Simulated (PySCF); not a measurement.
These 3 structures share the formula C4H2F4. The calculation used PySCF 2.14.0, PBE0-D3(BJ)/def2-SVP geometry optimisation, gas phase. One conformer each; no zero-point energy, no entropy. No frequencies were run at this level. Point groups hold within 0.08 Å.

Problem. Rank from lowest to highest electronic energy at this level (kJ/mol).
A. `[F:1]/[CH:2]=[CH:3]\[C:4]([F:5])=[C:6]([F:7])[F:8]` with C2–C3–C4–F5 3°
B. `FC(F)(F)C1=C[C@@H]1F`
C. `FCC#CC(F)(F)F`

Solution. A (0.0), C (21.7), B (24.9).

As drawn, the highest has a three-membered ring, which the lowest lacks. Neighbours about 10 kJ/mol apart or less (FCC#CC(F)(F)F and F[C@H]1C=C1C(F)(F)F) can change places with a better method, another conformer or zero-point energy.

| SMILES | E (Eh) | E rel (kJ/mol) | dipole (D) | point group | A, B, C (MHz) |
| --- | --- | --- | --- | --- | --- |
| F/C=C\C(F)=C(F)F | -551.95767 | 0.0 | 2.21 | near Cs | 4605, 1171, 934.1 |
| FCC#CC(F)(F)F | -551.94940 | 21.7 | 2.48 | Cs | 4827, 827.6, 809.6 |
| F[C@H]1C=C1C(F)(F)F | -551.94817 | 24.9 | 2.32 | C1 | 3782, 1348, 1243 |

Problem. As an exercise, what shares would exp(−E/RT) give at 500 K from these electronic energies alone (no entropy, no degeneracies)?

Solution. RT = 4.157 kJ/mol: F/C=C\C(F)=C(F)F 99.2 %, FCC#CC(F)(F)F 0.5 %, F[C@H]1C=C1C(F)(F)F 0.2 %.

Timing: 3 timed runs behind this (PBE0-D3(BJ)/def2-SVP geometry optimisation; inputs of 10 atoms) took 54 s to 1.8 min of wall time each, on one thread of various Arm Neoverse processors. The hosts were shared with other jobs, which can slow a run.
